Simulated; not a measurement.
Reaction (substitution at a C–N bond): `CCN([SiH3])C(C)(C)C` + `[NH]=[Ta]([F])([F])[F]` → `CC(C)(C)[N]=[Ta]([F])([F])[F]` + `CCN[SiH3]`

Gas-phase electronic energies from the program, PBE0-D4/def2-TZVP geometries. CCSD(T)/CBS adds triple-zeta CCSD(T) − MP2 to the extrapolated MP2 energy (def2 sets, frozen cores). DFT in def2-TZVPP. B3LYP here is the variant with VWN-RPA as its local correlation; programs differ in this. def2 core potentials past Kr. For Ta outer-core shells are correlated without core-valence functions, which leaves a few kJ/mol of doubt a bond. One conformer a species, not always the lowest.

`CCN([SiH3])C(C)(C)C`:

Cartesian coordinates in Å:
```
C -2.136 0.189 -1.580
C -1.333 -0.742 -0.687
N 0.055 -0.331 -0.512
Si 1.213 -0.914 -1.646
C 0.430 0.256 0.783
C -0.498 1.416 1.144
C 1.849 0.805 0.686
C 0.389 -0.804 1.887
H -3.166 -0.165 -1.685
H -2.160 1.202 -1.175
H -1.692 0.238 -2.577
H -1.813 -0.819 0.292
H -1.374 -1.754 -1.105
H 2.069 0.153 -2.232
H 0.426 -1.539 -2.741
H 2.144 -1.948 -1.096
H -0.458 2.191 0.376
H -0.191 1.857 2.095
H -1.535 1.093 1.253
H 2.573 0.019 0.448
H 1.919 1.583 -0.077
H 2.148 1.236 1.643
H -0.610 -1.232 1.993
H 1.083 -1.616 1.659
H 0.668 -0.374 2.853
```

`[NH]=[Ta]([F])([F])[F]`:

Cartesian coordinates in Å:
```
N 0.661 -1.013 0.464
Ta -0.233 0.357 -0.164
F -0.100 0.342 -2.034
F -2.022 0.188 0.370
F 0.518 1.924 0.538
H 1.175 -1.798 0.825
```

`CC(C)(C)[N]=[Ta]([F])([F])[F]`:

```xyz
18

C     0.469   -0.685   -1.540
C     0.171    0.264   -0.381
C     1.446    0.985    0.052
C    -0.894    1.279   -0.792
N    -0.325   -0.502    0.727
Ta   -0.930   -1.439    2.078
F     0.236   -1.167    3.529
F    -0.955   -3.246    1.554
F    -2.663   -0.821    2.471
H     0.849   -0.128   -2.400
H     1.218   -1.423   -1.248
H    -0.436   -1.215   -1.844
H     2.206    0.265    0.362
H     1.847    1.578   -0.774
H     1.243    1.653    0.891
H    -0.544    1.878   -1.636
H    -1.814    0.771   -1.087
H    -1.124    1.951    0.038
```

`CCN[SiH3]`:

```xyz
13

C     0.819   -0.928   -1.526
C     0.009   -0.783   -0.253
N    -0.339    0.598    0.014
Si   -0.573    1.231    1.591
H     1.739   -0.342   -1.465
H     1.080   -1.973   -1.708
H     0.250   -0.573   -2.390
H     0.598   -1.150    0.596
H    -0.880   -1.429   -0.309
H    -0.823    1.043   -0.751
H    -0.774    2.698    1.456
H     0.636    0.935    2.406
H    -1.741    0.673    2.340
```

```csv
level,ΔE (kcal/mol),difference from CCSD(T)/CBS
CAM-B3LYP-D4,-9.5,-0.2
ωB97X-V,-8.3,1.0
ωB97M-V,-7.6,1.7
PBE-QIDH,-10.9,-1.6
PBE,-12.0,-2.7
PBE0,-11.5,-2.2
B3LYP,-14.0,-4.7
r2SCAN0,-10.2,-0.9
LC-ωPBE,-9.9,-0.6
HF/def2-SVP,-14.5,-5.2
HF/def2-TZVPP,-14.9,-5.6
MP2/def2-TZVPP,-11.7,-2.4
CCSD/def2-TZVPP,-10.1,-0.8
SCS-MP2/def2-QZVPP,-12.2,-2.9
HF/CBS(def2),-14.9,-5.6
MP2/CBS(def2),-11.5,-2.2
CCSD(T)/CBS,-9.3,0
```

Largest T1 diagnostic among the species: 0.019.

The D4 term adds +4.1 kcal/mol with B3LYP and +2.4 kcal/mol with PBE0; it sums over pairs of atoms, weighted by their polarisabilities, and B3LYP, whose exchange is more repulsive, gets the larger term. In def2-TZVPP, CCSD(T) changes the Hartree–Fock value by +5.5 kcal/mol (the triples alone add +0.7 kcal/mol) and MP2 changes it by +3.2 kcal/mol.

CCSD(T)/CBS has its own doubt, a few kJ/mol and more with outer-core shells, so smaller differences from it don't rank the levels.

Wall-clock times of runs on species here (6 to 25 atoms): CAM-B3LYP-D4/def2-TZVPP single point (4 runs), 2.2 to 11 s each on 4 threads, plus one NVIDIA H100 GPU for 2 of the runs; wB97X-V/def2-TZVPP single point (4 runs), 3.5 to 18 s each on 4 threads, plus one NVIDIA H100 GPU for 2 of the runs; CCSD(T)/def2-SVP single point (4 runs), 2.6 to 14 s each on 4 threads, plus one NVIDIA H100 GPU for 2 of the runs; B97M-V/def2-TZVPP single point (4 runs), 3.6 to 21 s each on 4 threads, plus one NVIDIA H100 GPU for 2 of the runs; PBE0-D4/def2-TZVP relaxation (4 runs), 10 s to 1.7 min each on 4 threads, plus one NVIDIA H100 GPU for 2 of the runs; PBE0-D4/def2-TZVP vibrational analysis (2 runs), 55 s to 5 min each on 4 threads. They ran on various AMD EPYC and Arm Neoverse processors. The hosts and some GPUs were shared, and the program was a development build.
